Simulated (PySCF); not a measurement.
From results back to the method.

Species: Ga(NH3)Me3, C3H12GaN.
Geometry (PBE0-D3(BJ)/def2-SVP, Å), atoms numbered from 1 in this order:
```xyz
17
C3H12GaN angstrom
Ga     0.0032    0.0013   -0.3265
N     -0.0029   -0.0228    1.8521
H     -0.9527    0.0608    2.2137
H      0.5421    0.7510    2.2317
H      0.3924   -0.8883    2.2186
C      1.9764    0.0207   -0.6153
H      2.2056   -0.0359   -1.6925
H      2.4789   -0.8395   -0.1413
H      2.4504    0.9418   -0.2370
C     -0.9949    1.7046   -0.6057
H     -1.0267    1.9578   -1.6785
H     -0.5213    2.5589   -0.0932
H     -2.0419    1.6408   -0.2649
C     -0.9803   -1.7044   -0.6413
H     -1.9699   -1.7082   -0.1537
H     -0.4248   -2.5885   -0.2868
H     -1.1621   -1.8507   -1.7190
```

The closed-shell ground state was solved 3 times with PySCF (density fitting, gas phase), always in the pcSseg-1 (pcSseg-2 on Ga) basis (191 functions), with these functionals: B3LYP, PBE and PBE0. Relativistic effects, spin–orbit coupling among them, are left out although an element past zinc is present.

| row | total energy (Eh) | HOMO (eV) | LUMO (eV) | dipole (D) |
| --- | --- | --- | --- | --- |
| P | -2101.2653 | -6.47 | -0.14 | 4.58 |
| Q | -2100.7246 | -6.71 | 0.24 | 4.57 |
| R | -2100.6604 | -5.47 | -0.63 | 4.54 |

Which functional belongs to which row?

P = B3LYP, Q = PBE0, R = PBE. By rising HOMO–LUMO gap: PBE (GGA) 4.84 eV; B3LYP (global hybrid, 20 % exact exchange) 6.33 eV; PBE0 (global hybrid, 25 % exact exchange) 6.95 eV. Total energies of different functionals aren't bounds to one another; each is stationary for its own functional.

Wall-clock times with 17 atoms in the input: B3LYP/pcSseg-1 Ga:pcSseg-2 NMR shielding, 22 s; PBE0/pcSseg-1 Ga:pcSseg-2 NMR shielding, 32 s; PBE/pcSseg-1 Ga:pcSseg-2 NMR shielding, 33 s. They ran on one thread of Arm Neoverse V1. Each time covers all that its run computed. The hosts were shared with other jobs.
